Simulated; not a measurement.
Values are calculated unless marked as measured or tabulated.
Bh I, configuration [Rn] 5f13 6d5 7s2 7p1 (not the ground configuration).

Code: a radial shooting solver on a logarithmic mesh with Libxc functionals. Model: Dirac Kohn-Sham, PBEsol, spin-unpolarised, spherical densities, finite nucleus; open shells are shared between the two j in proportion to 2j + 1; Fermi nuclear charge, rms radius 5.97 fm (estimated from 0.836 A^(1/3) + 0.57 fm).

Energy parts (eV):
total: -1136939.27
kinetic: 1546692.05
electron-nucleus: -3077475.41
Hartree: 410999.33
exchange-correlation: -17155.24

Orbitals (lengths in bohr, moments of r in powers of bohr; <r^-3> diverges for s and p1/2):
orbital	occ.	eigenvalue (eV)	<r^2>	<r^-3>	<1/r>	small-component weight
1s1/2	2	-169205.8	0.0001653	-	166.1	1.83e-01
2s1/2	2	-33634.18	0.002368	-	43.77	4.47e-02
2p1/2	2	-32696.85	0.001555	-	44.10	4.52e-02
2p3/2	4	-24310.96	0.002705	62070	27.21	3.52e-02
3s1/2	2	-8895.459	0.01552	-	15.53	1.56e-02
3p1/2	2	-8444.245	0.01364	-	15.52	1.57e-02
3p3/2	4	-6438.288	0.01962	16490	11.02	1.27e-02
3d3/2	4	-5729.581	0.01444	2979	10.92	1.26e-02
3d5/2	6	-5367.373	0.01597	2063	10.19	1.20e-02
4s1/2	2	-2474.913	0.07009	-	6.637	6.00e-03
4p1/2	2	-2258.071	0.06838	-	6.548	5.92e-03
4p3/2	4	-1697.187	0.09299	4723	5.013	4.78e-03
4d3/2	4	-1357.609	0.08908	827.2	4.845	4.56e-03
4d5/2	6	-1262.751	0.09626	553.4	4.584	4.32e-03
4f5/2	6	-815.7903	0.08406	148.1	4.363	3.97e-03
4f7/2	8	-788.4376	0.08726	135.3	4.265	3.87e-03
5s1/2	2	-614.4990	0.2765	-	3.051	2.20e-03
5p1/2	2	-520.3607	0.2895	-	2.946	2.10e-03
5p3/2	4	-365.5287	0.3923	1296	2.350	1.64e-03
5d3/2	4	-227.9263	0.4540	201.1	2.141	1.41e-03
5d5/2	6	-205.4025	0.4926	131.7	2.034	1.32e-03
5f5/2	5.57143	-47.1149	0.7669	23.77	1.618	8.79e-04
5f7/2	7.42857	-42.8938	0.8072	21.24	1.575	8.42e-04
6s1/2	2	-104.3180	1.219	-	1.322	6.04e-04
6p1/2	2	-72.7076	1.433	-	1.207	5.15e-04
6p3/2	4	-43.6841	2.118	226.1	0.9505	3.51e-04
6d3/2	2	-9.2740	4.299	19.21	0.6748	1.77e-04
6d5/2	3	-7.2335	5.047	11.47	0.6232	1.51e-04
7s1/2	2	-9.4998	8.343	-	0.4694	8.65e-05
7p1/2	0.333333	-3.8224	14.05	-	0.3638	5.00e-05
7p3/2	0.666667	-1.7855	26.15	13.66	0.2663	2.60e-05

The highest occupied level is 7p3/2 at -1.786 eV. The density falls to 0.001 e/bohr^3 at r = 4.90 bohr.

The run behind this took 0.24 s on one thread (processor not recorded).
